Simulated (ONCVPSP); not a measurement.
## terbium: ONCV pseudisation with PBE, scalar-relativistic reference atom.

Tb, optimised norm-conserving Vanderbilt (ONCV), made with ONCVPSP 4.0.1 (PBE, scalar-relativistic). Core [Kr] 4d10, reference 4f9 5s2 5p6 6s2. Waves: 5s+6s: rc 2.10 bohr, ncon 3, nbas 6, qcut 7.6 1/bohr, 2 projectors; 5p: rc 2.35 bohr, ncon 3, nbas 7, qcut 6.8 1/bohr, 2 projectors, debl 3.9 Ha; d scattering state at 0.2 Ha: rc 2.30 bohr, ncon 4, nbas 9, qcut 4.9 1/bohr, 3 projectors, debl 0.5 Ha; 4f: rc 0.70 bohr, ncon 3, nbas 7, qcut 15.7 1/bohr, 2 projectors, debl 1.7 Ha. Local part: polynomial inside 0.55 bohr (lpopt 5, dvloc0 2 Ha). Core correction: Teter function fitted to the true core (icmod 2), fcfact 0.7.

All-electron outer shells of the reference configuration (PBE, scalar-relativistic, ld1.x):

```
shell  level (eV)  outermost node (bohr)  outermost maximum (bohr)
   5s      -47.48                   0.64                      1.18
   5p      -24.83                   0.69                      1.35
   6s       -3.70                   1.60                      3.54
   4f       -3.03                      –                      0.56
```

Problem. Is a potential produced?

Solution. No. ONCVPSP 4.0.1 stopped with "sratom123: lschfb convergence ERROR n,l,iter= 4 3 4": the all-electron bound-state solver failed for one shell.

The ONCVPSP run behind this lasted 0.06 s of wall time on one thread (processor not recorded).
